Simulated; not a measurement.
Consider the redistribution: `NBO[SiH2]F` + `C#[C][Al]([Cl])[Cl]` → `N[BH][Al]([Cl])[Cl]` + `C#CO[SiH2]F`.

Gas-phase electronic energies from the program, PBE0-D4/def2-TZVP geometries. CCSD(T)/CBS is the MP2 limit (def2-TZVPP, def2-QZVPP) plus CCSD(T) − MP2 in def2-TZVPP, frozen cores. Functionals use def2-TZVPP. B3LYP here is the variant with VWN-RPA as its local correlation; programs differ in this. One conformer a species, not always the lowest.

```tsv
level	ΔE (kJ/mol)	difference from CCSD(T)/CBS
PBE-D4	260.2	-39.5
r2SCAN-D4	289.1	-10.6
PBE0-D4	271.8	-27.9
B3LYP-D4	285.2	-14.5
ωB97X-V	283.5	-16.2
ωB97M-V	291.3	-8.4
B2PLYP	296.3	-3.4
PBE	260.5	-39.2
r2SCAN	289.2	-10.5
PBE0	272.2	-27.5
B3LYP	285.7	-14.0
HF/def2-TZVPP	314.6	14.9
MP2/def2-TZVPP	307.8	8.1
SCS-MP2/def2-TZVPP	306.3	6.6
CCSD/def2-TZVPP	300.1	0.4
CCSD(T)/def2-TZVPP	297.5	-2.2
HF/def2-QZVPP	315.7	16.0
MP2/def2-QZVPP	309.5	9.8
SCS-MP2/def2-QZVPP	308.2	8.5
HF/CBS(def2)	315.9	16.2
MP2/CBS(def2)	310.0	10.3
CCSD/CBS(def2)	302.3	2.6
CCSD(T)/CBS	299.7	0
```

Largest T1 diagnostic among the species: 0.013.

From PBE to PBE0 (25 % exact exchange), in def2-TZVPP and without D4, ΔE moves by +11.6 kJ/mol. In def2-TZVPP, CCSD(T) changes the Hartree–Fock value by −17.1 kJ/mol (the triples alone add −2.6 kJ/mol) and MP2 changes it by −6.8 kJ/mol.

CCSD(T)/CBS has its own doubt, a few kJ/mol and more with outer-core shells, so smaller differences from it don't rank the levels.

Wall-clock times of runs on species here (6 to 10 atoms): PBE-D4/def2-TZVPP single point (4 runs), 1.4 to 14 s each; r2SCAN-D4/def2-TZVPP single point (4 runs), 2.8 to 18 s each; MP2/def2-QZVPP single point (4 runs), 7 to 58 s each; PBE0-D4/def2-TZVP vibrational analysis (3 runs), 55 s to 4.3 min each. They ran on 2 to 4 threads of various Arm Neoverse and Intel Xeon processors. The hosts were shared, so the times are rough. The program was a development build.
